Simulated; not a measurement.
Species: Bh. Configuration: [Rn] 5f14 6d3 7s2 7p2 (not the ground configuration). Calculated with a radial shooting solver on a logarithmic mesh with Libxc functionals: Dirac Kohn-Sham, PBE, spin-unpolarised, spherical densities, finite nucleus; open shells fill j = l - 1/2 first; Fermi nuclear charge, rms radius 5.97 fm (estimated from 0.836 A^(1/3) + 0.57 fm).

Normalised radial functions P(r) = r R(r) (large component), r in bohr:

r            7s1/2    6d3/2
0.0007707   0.0370   0.0000
0.0009117   0.0403   0.0001
0.00107     0.0436   0.0001
0.001266    0.0471   0.0001
0.001497    0.0505   0.0001
0.001757    0.0536   0.0002
0.002078    0.0565   0.0003
0.002458    0.0589   0.0004
0.002908    0.0605   0.0006
0.003413    0.0611   0.0008
0.004037    0.0603   0.0012
0.004776    0.0576   0.0017
0.005604    0.0530   0.0025
0.00663     0.0454   0.0036
0.007842    0.0348   0.0052
0.009203    0.0216   0.0075
0.01089     0.0046   0.0109
0.01288    -0.0151   0.0157
0.01511    -0.0354   0.0221
0.01788    -0.0564   0.0314
0.02115    -0.0744   0.0439
0.02482    -0.0853   0.0593
0.02936    -0.0866   0.0796
0.03473    -0.0737   0.1038
0.04075    -0.0466   0.1293
0.04821    -0.0041   0.1557
0.05703     0.0465   0.1766
0.06692     0.0913   0.1847
0.07917     0.1195   0.1725
0.09365     0.1132   0.1314
0.1108      0.0647   0.0584
0.13       -0.0134  -0.0352
0.1538     -0.1031  -0.1409
0.1819     -0.1608  -0.2242
0.2135     -0.1521  -0.2508
0.2525     -0.0649  -0.1988
0.2987      0.0728  -0.0642
0.3506      0.1904   0.1102
0.4147      0.2296   0.2819
0.4906      0.1453   0.3725
0.5757     -0.0265   0.3386
0.681      -0.2241   0.1729
0.8056     -0.3432  -0.0839
0.9453     -0.3250  -0.3511
1.118      -0.1634  -0.5915
1.323       0.0942  -0.7459
1.552       0.3558  -0.7975
1.836       0.5750  -0.7612
2.172       0.6916  -0.6590
2.549       0.6974  -0.5296
3.016       0.6120  -0.3871
3.567       0.4713  -0.2583
4.22        0.3190  -0.1561
4.952       0.1944  -0.0874
5.858       0.1008  -0.0424
6.929       0.0448  -0.0179
8.132       0.0175  -0.0068
9.619       0.0053  -0.0020
11.38       0.0013  -0.0005
13.35       0.0002  -0.0001
15.8        0.0000  0.0000

7s1/2: eigenvalue -9.474 eV, 6 radial nodes at r = 0.0113, 0.0489, 0.127, 0.274, 0.563, 1.25 bohr, <r> = 2.74 bohr, 90 % of the charge inside 3.99 bohr. 6d3/2: eigenvalue -8.743 eV, 3 radial nodes at r = 0.123, 0.318, 0.765 bohr, <r> = 1.97 bohr, 90 % of the charge inside 3.01 bohr.

The run behind this needed 0.24 s (wall time) on one thread (processor not recorded).
